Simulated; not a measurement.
Calculated with an electronic-structure code (gas phase, PBE0-D4/def2-TZVP geometries, no zero-point term in ΔE). CCSD(T)/CBS is the MP2 limit (def2-TZVPP, def2-QZVPP) plus CCSD(T) − MP2 in def2-TZVPP, frozen cores. Functionals use def2-TZVPP. One conformer a species, not always the lowest.

`CCCCCCCCCCO` + `B[SiH2]C` → `B[SiH](C)CO` + `CCCCCCCCC`  (formal exchange of groups at a C–C bond)

**Question.** Is it downhill or uphill in electronic energy at CCSD(T)/CBS, and by how much? (Estimate.)

**Answer.** Computed: Downhill: ΔE = -0.9 kcal/mol.

**Question.** What do these levels give: ωB97X-V, PBE, r2SCAN, PBE0, CCSD/def2-TZVPP, SCS-MP2/def2-QZVPP? (Estimate.)

**Answer.** The program gave: ωB97X-V -0.7, PBE -2.7, r2SCAN -2.2, PBE0 -1.7, CCSD/def2-TZVPP -0.2, SCS-MP2/def2-QZVPP -0.7 kcal/mol.

Largest T1 diagnostic among the species: 0.011.

From PBE to PBE0 (25 % exact exchange), in def2-TZVPP and without D4, ΔE moves by +1.0 kcal/mol. In def2-TZVPP, CCSD(T) changes the Hartree–Fock value by −0.7 kcal/mol (the triples alone add −0.2 kcal/mol) and MP2 changes it by −1.0 kcal/mol.

Wall-clock times of runs on species here: CCSD(T)/def2-TZVPP single point (4 runs), 36 s to 3.4 min each. They ran on 2 to 10 threads of various AMD EPYC and Arm Neoverse processors, plus one NVIDIA H100 GPU for 2 of the runs. Shared hosts and GPUs; development build.
